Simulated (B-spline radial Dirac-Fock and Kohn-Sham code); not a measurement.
K-line shifts caused by a second vacancy in Es³⁺

System: einsteinium as Es³⁺ in the configuration [Rn] 5f10, inside a Watson sphere of charge -3 and radius 1.6 Å (a model of the Madelung potential; inside it an electron's potential energy is raised by 27.0 eV).

Calculated with a radial B-spline solver, using Dirac-Fock energy differences between relaxed states, corrected for Breit and QED terms. Each two-hole energy is an average over J within one jj subconfiguration, not an observable level; in light atoms, where LS coupling holds, the j-resolved values are not observed lines, and for a K spectator the Kα1 hypersatellite is nearly forbidden. The model has no electron correlation.

Lines without a spectator: Kα2 (K-L2) 112528.0 eV, Kα1 (K-L3) 118009.5 eV, Kβ3 (K-M2) 131825.4 eV, Kβ1 (K-M3) 133122.7 eV. Shifts in eV with one spectator hole (a dash: not computed, or left out as unreliable):

```csv
spectator hole,Kα2,Kα1,Kβ3,Kβ1
K (1s),+1607.4,+1849.3,+2119.9,+2178.6
L2 (2p1/2),+237.9,+358.2,–,+591.9
L3 (2p3/2),+116.3,+151.0,+334.2,–
M2 (3p1/2),–,+63.6,+102.5,+123.7
M3 (3p3/2),+20.68,–,+65.0,+70.1
M4 (3d3/2),+5.44,+4.00,–,–
M5 (3d5/2),-1.11,+5.43,–,–
```
